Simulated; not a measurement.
Input:

Input:
```yaml
crystal:
  periodic: [false, false, false]
  atoms:
    - {symbol: Se, position_ang: [0.19742117, -0.16359053, 0.58407614]}
    - {symbol: Cl, position_ang: [0.90839488, 1.43153558, -0.62899113]}
    - {symbol: Cl, position_ang: [-1.25707067, -1.14350709, -0.61827994]}
    - {symbol: H, position_ang: [-0.78483133, 0.66559362, 1.34501945]}
basis:
  gaussian:
    orbitals: def2-SVPD
total_charge: 1
magnetization: {spin_polarized: false}
correlation: {method: ccsd_t, electrons: outside_noble_gas}
output: {forces: true}
```

Question: Predict the final energy.

Answer: -3318.98557 Eh (CCSD(T)/def2-SVPD). The basis has 103 functions. The run takes about 40 core-seconds (a rough figure).
